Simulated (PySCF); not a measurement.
One of the candidates below gave these computed data.

All candidates are C3H8SSi.

* 13C NMR: chemical shifts (computed TMS as zero) by class: 16.4 (1 C), 11.0 (2 C) ppm [GIAO PBE0/pcSseg-1]
* Triplet: lowest triplet excitation (Tamm–Dancoff): 5.37 eV [TDA CAM-B3LYP/def2-SVPD]
* UV, first state: lowest singlet excitation: 5.76 eV (215 nm, f = 0.007) [TDDFT CAM-B3LYP/def2-SVPD]
* Dipole: 1.62 D [CAM-B3LYP/def2-SVPD]
* Polarisability: 81.6 au [CAM-B3LYP/def2-SVPD]
* Rotational structure: rotational constants A, B, C: 6.906, 1.839, 1.576 GHz [GFN2-xTB]
* 1H NMR: chemical shifts (computed TMS as zero) by class: 4.54 (3 H), 1.73 (1 H), 0.85 (2 H), 0.53 (2 H) ppm [GIAO PBE0/pcSseg-1]
* NMR, other nuclei: isotropic shieldings of nuclei other than C and H, by class: 407 (1 Si), 640 (1 S) ppm [GIAO PBE0/pcSseg-1]
* UV, strongest line: among the 8 lowest singlet transitions: S8 at 7.54 eV (164 nm, f = 0.054) [TDDFT CAM-B3LYP/def2-SVPD]

Gas-phase values; electronic properties from PySCF, density fitting. Levels stand in brackets. Isolated species at its GFN2-xTB geometry (one conformer only). NMR classes are plain means over equivalent atoms (diastereotopic ones count apart unless rotation or inversion swaps them), as if these changed places fast.

Question: Which candidate is it?
A. `[SiH3]SC1CC1`
B. `C=CC[SiH2]S`
C. `CS[C@H]1C[SiH2]1`
D. `C=C[SiH2]SC`

Answer: A. It is `[SiH3]SC1CC1`. Numbering: `[SiH3:1][S:2][CH:3]1[CH2:4][CH2:5]1`. Its formula, C3H8SSi, gives 1 degree of unsaturation: 1 ring and 0 π bonds in the structure found. 3 carbons fall into 2 classes; from least to most shielded: ring sp3 carbon bound to sulfur [C3] (16.4 ppm), three-membered-ring carbon [C4/C5] (11.0 ppm, 2 C). Hydrogen classes from least to most shielded: 3 H on an SiH3 silicon, Si1 (4.54 ppm), 1 H on an sp3 carbon bound to sulfur, C3 (1.73 ppm), 2 H on 2 three-membered-ring carbons, C4/C5 (0.85 ppm), 2 H on 2 three-membered-ring carbons, C4/C5 (0.53 ppm). The other shieldings belong to: 407 ppm, SiH3 silicon [Si1]; 640 ppm, sulfur bonded to C and Si [S2]. The optimised geometry has point group C1 and is an asymmetric top.

The others, at the same levels:
- `C=C[SiH2]SC` fails: it has 3 carbon classes against 2; its computed 13C shifts are 144.4 (1 C), 139.7 (1 C), 14.0 (1 C) ppm, 1H shifts are 6.51 (1 H), 6.24 (1 H), 6.13 (1 H), 4.89 (2 H), 1.92 (3 H) ppm and lowest singlet excitation is 5.39 eV (230 nm, f = 0.023) (against 5.76 eV).
- `C=CC[SiH2]S` fails: it has 3 carbon classes against 2; its computed 13C shifts are 142.3 (1 C), 122.4 (1 C), 25.2 (1 C) ppm, 1H shifts are 5.96 (1 H), 5.40 (1 H), 5.26 (1 H), 4.72 (2 H), 1.87 (2 H), 0.66 (1 H) ppm and lowest singlet excitation is 6.17 eV (201 nm, f = 0.013) (against 5.76 eV).
- `CS[C@H]1C[SiH2]1` fails: it has 3 carbon classes against 2; its computed 13C shifts are 26.5 (1 C), 22.4 (1 C), 5.2 (1 C) ppm, 1H shifts are 2.72 (1 H), 2.48 (1 H), 2.34 (1 H), 2.11 (3 H), 1.21 (1 H), 0.85 (1 H) ppm and rotational constant A is 5.823 GHz (against 6.906 GHz).

Each candidate is one conformer, not necessarily the lowest. Dipoles, sizes and rotational constants follow the conformer. The torsions of the flexible species, by atom-mapped SMILES:
- `[SiH3:1][S:2][CH:3]1[CH2:4][CH2:5]1`: Si1–S2–C3–C4 78°
- `[CH2:1]=[CH:2][SiH2:3][S:4][CH3:5]`: C1–C2–Si3–S4 109°, C2–Si3–S4–C5 -59°
- `[CH2:1]=[CH:2][CH2:3][SiH2:4][SH:5]`: C1–C2–C3–Si4 -102°, C2–C3–Si4–S5 59°, H–S5–Si4–C3 -25°
- `[CH3:1][S:2][C@H:3]1[CH2:4][SiH2:5]1`: C1–S2–C3–C4 -150°

Run times: 8 timed runs behind this (inputs of 13 atoms) needed 12 to 80 s of wall time each (median 34 s), on one thread of various Arm Neoverse and Intel Xeon processors (where recorded). For example: PBE0/pcSseg-1 NMR shielding (4 runs), 12 to 57 s each; TDDFT CAM-B3LYP/def2-SVPD (3 runs), 23 to 40 s each. Each time covers all that its run computed. Some hosts were shared with other jobs, which can slow a run.
